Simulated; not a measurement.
Results of a calculation; reference values are marked as such.
Cm VI, 91 electrons, occupied as [Rn] 5f5 (the NIST ground configuration). Level of theory: scalar-relativistic Kohn-Sham, BLYP, spin-unpolarised, spherical densities, finite nucleus; Fermi nuclear charge, rms radius 5.8153 fm (a radial shooting solver on a logarithmic mesh with Libxc functionals).

Unscreened Slater integrals over Kohn-Sham orbitals (eV).

F0(5f,5f): 22.293
F2(5f,5f): 11.269
F4(5f,5f): 7.4166
F6(5f,5f): 5.4652
F0(5f,6p): 17.712
F2(5f,6p): 7.9141
G2(5f,6p): 4.9315
G4(5f,6p): 3.7310
F0(5f,6s): 20.052
G3(5f,6s): 6.2092
F0(5f,5d): 25.479
F2(5f,5d): 12.390
F4(5f,5d): 8.0700
G1(5f,5d): 14.900
G3(5f,5d): 9.2511
G5(5f,5d): 6.6201
F0(6p,6p): 15.665
F2(6p,6p): 8.6365
F0(6p,6s): 16.933
G1(6p,6s): 10.637
F0(6p,5d): 18.955
F2(6p,5d): 6.5266
G1(6p,5d): 1.8960
G3(6p,5d): 1.8394
F0(6s,6s): 18.764
F0(6s,5d): 21.980
G2(6s,5d): 3.8107
F0(5d,5d): 30.610
F2(5d,5d): 16.224
F4(5d,5d): 11.078

Derived for the open shells (J is the average intra-shell exchange parameter used in DFT+U). 5f: F4/F2 = 0.658, F6/F2 = 0.485, J = (286 F2 + 195 F4 + 250 F6)/6435 = 0.9379 eV.

Timing: the calculation behind this needed 0.16 s of wall time on one thread (processor not recorded).
